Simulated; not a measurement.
Reactions of `N[SiH](O)CBr`.

Computed with an electronic-structure code on PBE0-D4/def2-TZVP structures; ΔE is electronic, products minus reactants. CCSD(T)/CBS adds triple-zeta CCSD(T) − MP2 to the extrapolated MP2 energy (def2 sets, frozen cores). This one scheme is used for every species. DFT in def2-TZVPP. For Br outer-core shells are correlated without core-valence functions, which leaves a few kJ/mol of doubt a bond. Scalar relativity is left out up to krypton. One conformer a species, not always the lowest.

```csv
reaction,PBE-D4 (kcal/mol),HF/CBS(def2) (kcal/mol),r2SCAN-D4 (kcal/mol)
`N[SiH](O)CBr` + `N[SiH](N)F` → `N[Si@H](O)N[Si@@H](N)F` + `CBr`,-20.1,-20.9,-21.0
`N[SiH](O)CBr` + H₂S → `N[SiH](O)S` + `CBr`,-16.5,-17.8,-16.8
`N[SiH](O)CBr` + `[SiH3]S` → `N[SiH](O)S[SiH3]` + `CBr`,-18.6,-18.3,-18.9
`N[SiH](O)CBr` + `N[SiH](F)S` → `N[Si@H](F)S[Si@@H](N)O` + `CBr`,-21.5,-17.0,-21.1
```

Task: Give the CCSD(T)/CBS values in the same order. (Estimate.)

Result: Computed: -20.4, -15.6, -18.0, -19.3 kcal/mol.

Largest T1 diagnostic: 0.012, for `N[Si@H](F)S[Si@@H](N)O`.

Wall-clock times of runs on species here: PBE0-D4/def2-TZVP vibrational analysis (7 runs), 2.9 s to 2.8 min each. They ran on 2 to 4 threads of Arm Neoverse V1 or Arm Neoverse V2 (where recorded). Some shared hosts; development build.
